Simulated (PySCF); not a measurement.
Species: C7H5BF2O.
Structure used (PBE0-D3(BJ)/def2-SVP), in Å, numbered top down from 1:
```xyz
16
C7H5BF2O angstrom
O      3.4206    0.2190    1.4242
C      2.8398   -0.3067    0.5101
C      1.3880   -0.1567    0.2498
C      0.6115    0.6382    1.1023
C     -0.7456    0.7840    0.8560
C     -1.3476    0.1418   -0.2405
B     -2.8630    0.3156   -0.5185
F     -3.6235    1.0674    0.2539
F     -3.4476   -0.2803   -1.5404
C     -0.5591   -0.6540   -1.0849
C      0.8021   -0.8030   -0.8428
H      3.3795   -0.9606   -0.2221
H      1.1025    1.1278    1.9465
H     -1.3578    1.4035    1.5161
H     -1.0223   -1.1559   -1.9378
H      1.4196   -1.4216   -1.5008
```

Computed, not measured: TDDFT wB97X-D/def2-SVPD, vertical, gas phase, core orbitals frozen in the response in PySCF 2.14.0, density-fitted response routines.

Transition dipole moments from the ground state, in atomic units and in the frame of the coordinates above (overall signs are arbitrary), for the states with f of 0.002 or more among the lowest 4:

```csv
state,E (eV),μx,μy,μz
S2,4.701,-0.084,0.335,0.438
S3,5.221,1.661,-0.137,0.356
S4,6.509,0.028,0.107,-0.066
```

Work out the oscillator strengths.

f = (2/3) ΔE |μ|² with ΔE in hartree (27.2114 eV).

| state | \|μ\|² (au) | \|μ\| (D) | f |
| --- | --- | --- | --- |
| S2 | 0.311 | 1.42 | 0.036 |
| S3 | 2.904 | 4.33 | 0.372 |
| S4 | 0.017 | 0.33 | 0.003 |

What is the point group, and which symmetry does each of these states have?

Cs. The ground state is totally symmetric, so the direction of μ fixes the label. Polarised normal to the mirror plane, so A″: S4. Polarised in the mirror plane, so A′: S2 and S3.

Which bond between heavy atoms lies closest to the direction of the S3 transition dipole?

C2–C3, C4–C5, C6–B7 and C10–C11, at 2° from it; next O1–C2 at 54°.

What angle do the transition dipoles of S2 and S3 make?

|cos θ| = |μa·μb| / (|μa| |μb|) = 0.03, so θ ≈ 88° (taken between 0 and 90°, since the signs are arbitrary).

What peak molar absorption coefficient would the strongest computed level give as a lone Gaussian band 0.5 eV wide at half height?

ε(max) = 2.175×10⁸ f / FWHM, with the width in cm⁻¹. S3: 2.175×10⁸ × 0.3715 / 4033 ≈ 20000 L mol⁻¹ cm⁻¹.

On one thread, Arm Neoverse V1, on a shared host, this took 1.9 min of wall time.

One conformer stands for the species.
